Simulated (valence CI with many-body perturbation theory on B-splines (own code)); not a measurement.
Run record, Fl11+

Computed by configuration interaction combined with many-body perturbation theory (CI+MBPT): three valence electrons over a frozen Dirac-Fock core [Rn] 5f14, radial functions for each j: 7 s, 7 p, 8 d, 6 f, 4 g, 1 h, with the one-electron correlation potential Σ1 (screened to all orders), the two-electron term Σ2, the three-electron term Σ3, Breit, model QED; selected single and double excitations, second order for the rest, scaled by the run's own slope (own B-spline code, finite nucleus).

Command, and the settings that its task file holds:

```sh
python run_cv.py task.json out
```

```
atom Fl  Z=114  mass_number=290  rms_radius_fm=6.1036
core [Rn] 5f14
valence 6d3
avg = 1
basis = M
beyond = 1
breit = 1
cap = 32000
capref = 2200
cscale = 1
de = 0.0
dress = 0
eps = 2e-08
extrap = 1
h = 0.27
hh = 1
l2 = 3
lcore = 6
maxit = 60
n2 = 5
natural = 1
nlev = 190
nno = [4, 4, 5, 4, 3, 1]
nroot = 40
nsp = [3, 3, 3, 2, 1, 0]
pt2 = 1
qed = 1
rpa = 1
s1 = 1
s2 = 1
s3 = 1
screen = 1
tol = 2e-05
whole = 1
```

(1) Roughly how long does this run take on one core of Intel(R) Xeon(R) Processor @ 2.30GHz, and how much memory?

Log. The first blocks belong to the next ion, which gives the ionisation energy. Fields: 2J, parity (1 odd), roots, reference size, generating configurations, candidates as configurations/state functions, variational space P, stored matrix elements, Davidson steps; e2 is the range of second-order energies in hartree. The first line gives the box (bohr), its intervals, the orbitals and the steps of their self-consistent field. Window is the range of levels sought, series limit the energy at which the first omitted orbital would enter, core excitation an estimate of the first excitation out of the core, left out the lowest levels not solved, and shifts from estimates the range by which levels moved from their first estimate, all in cm⁻¹.

```
rmax 12.1 intervals 61 orbitals 59 references ['6d3', '6d2 7s', '6d 7s2', '6d2 7p', '6d2 6f'] scf 6 t 2.3
2J=4 par=0 roots 2 ref 48 generators 5 cand 634/634 P 522/522 nnz 0 it 0
2J=4 par=0 roots 2 ref 48 generators 9 cand 160/160 P 624/624 nnz 0 it 0
   second order: generators 20 cand 58/58 e2 -0.00000 -0.00000
2J=0 par=0 roots 2 ref 19 generators 4 cand 201/201 P 218/218 nnz 0 it 0
2J=0 par=0 roots 2 ref 19 generators 10 cand 2/2 P 219/219 nnz 0 it 0
   second order: generators 24 cand 1/1 e2 -0.00000 -0.00000
reference levels 1385, estimated 473, window 605794 1/cm; series limit 907781, core excitation 435871
2J=3 par=0 roots 11 ref 138 generators 17 cand 5545/13192 P 2777/6263 nnz 5.6e+06 it 4
2J=3 par=0 roots 11 ref 138 generators 50 cand 5703/13636 P 3372/7621 nnz 7.5e+06 it 5
   second order: generators 85 cand 9613/22845 e2 -0.00003 -0.00000
2J=5 par=0 roots 11 ref 159 generators 12 cand 4040/10703 P 2404/6399 nnz 6.3e+06 it 4
2J=5 par=0 roots 11 ref 159 generators 48 cand 7631/21175 P 3279/8669 nnz 1e+07 it 5
   second order: generators 98 cand 11358/31792 e2 -0.00002 -0.00000
2J=7 par=0 roots 7 ref 137 generators 8 cand 4252/12338 P 2295/6400 nnz 6.6e+06 it 5
2J=7 par=0 roots 7 ref 137 generators 36 cand 7025/20903 P 2882/7979 nnz 9.4e+06 it 7
   second order: generators 70 cand 10318/30562 e2 -0.00002 -0.00001
2J=1 par=0 roots 6 ref 79 generators 10 cand 2287/3518 P 2515/3828 nnz 2e+06 it 4
2J=1 par=0 roots 6 ref 79 generators 37 cand 6089/9634 P 3043/4663 nnz 2.7e+06 it 5
   second order: generators 78 cand 7802/12365 e2 -0.00002 -0.00001
2J=9 par=0 roots 6 ref 103 generators 9 cand 3918/10516 P 2188/5695 nnz 5.4e+06 it 5
2J=9 par=0 roots 6 ref 103 generators 31 cand 5931/17799 P 2673/7010 nnz 7.4e+06 it 5
   second order: generators 63 cand 8342/24774 e2 -0.00003 -0.00001
2J=11 par=0 roots 2 ref 59 generators 6 cand 2385/6462 P 1466/3930 nnz 2.8e+06 it 4
2J=11 par=0 roots 2 ref 59 generators 12 cand 3263/8956 P 1841/4911 nnz 4.1e+06 it 4
   second order: generators 25 cand 5362/14994 e2 -0.00002 -0.00001
2J=5 par=1 roots 28 ref 145 generators 22 cand 5342/14958 P 2351/6398 nnz 5.7e+06 it 9
2J=5 par=1 roots 28 ref 145 generators 72 cand 8532/23709 P 5012/13748 nnz 2.1e+07 it 9
   second order: generators 143 cand 9525/26320 e2 -0.00002 -0.00000
2J=3 par=1 roots 26 ref 129 generators 22 cand 4230/9893 P 2756/6399 nnz 5.3e+06 it 6
...
2J=11 par=1 roots 11 ref 56 generators 39 cand 6667/18750 P 3078/8129 nnz 9.5e+06 it 9
   second order: generators 86 cand 7976/21796 e2 -0.00001 -0.00001
2J=13 par=1 roots 5 ref 25 generators 7 cand 2459/6499 P 1728/4069 nnz 3e+06 it 3
2J=13 par=1 roots 5 ref 25 generators 27 cand 4881/12472 P 2083/4921 nnz 4.1e+06 it 4
   second order: generators 54 cand 5972/15224 e2 -0.00002 -0.00000
2J=15 par=1 roots 2 ref 9 generators 4 cand 923/2092 P 908/1873 nnz 0 it 4
2J=15 par=1 roots 2 ref 9 generators 11 cand 2889/7092 P 1115/2323 nnz 0 it 4
   second order: generators 27 cand 4050/9363 e2 -0.00001 -0.00001
left out: unestimated 871731, estimated 650024, shifts from estimates -10 to 9
operators 12.1
```

The Davidson iterations converged.

No measured levels were compared; by estimate terms of the open shell hold to 2 to 4 % of their energy, and close levels can change places. Excitations out of the core, of the other parity, are not computed and may begin above about 43.2 eV (a cautious bound); beyond it only levels of the ground parity were kept, without lifetimes. The start configuration was taken from a lighter ion of the sequence.

```
Valence energy                            : -21.71994 hartree
Ionisation energy                         : 178.45 eV
Reference configurations for the orbitals : 6d3, 6d2 7s, 6d 7s2, 6d2 7p, 6d2 6f
Radial orbitals                           : 59
Box radius                                : 12.14 bohr
Largest variational space                 : 13748
Lowest levels                             : (6d3/2^3) J=3/2 0.000, (6d3/2^2 6d5/2) J=5/2 [a] 5.152, (6d3/2^2 6d5/2) J=3/2 5.909, (6d3/2^2 6d5/2) J=7/2 6.474, (6d3/2^2 6d5/2) J=1/2 6.542, (6d3/2^2 6d5/2) J=9/2 6.616, (6d3/2^2 6d5/2) J=5/2 [b] 9.360, (6d3/2 6d5/2^2) J=7/2 [a] 11.555, (6d3/2 6d5/2^2) J=9/2 12.150, (6d3/2 6d5/2^2) J=3/2 [a] 12.667, (6d3/2 6d5/2^2) J=1/2 12.855, (6d3/2 6d5/2^2) J=5/2 [a] 13.360, (6d3/2 6d5/2^2) J=11/2 13.442, (6d3/2 6d5/2^2) J=5/2 [b] 14.229 eV
```

Levels are named by their leading jj configuration (3d3/2^4 stands for four electrons in 3d with j = 3/2), which in mixed levels can hold well under half, so a name can repeat and another be missing. Letters in brackets count levels of one name in rising energy.

## Answers

(1) 110 s on 1 thread of Intel(R) Xeon(R) Processor @ 2.30GHz (shared host), peak memory 0.9 GiB.
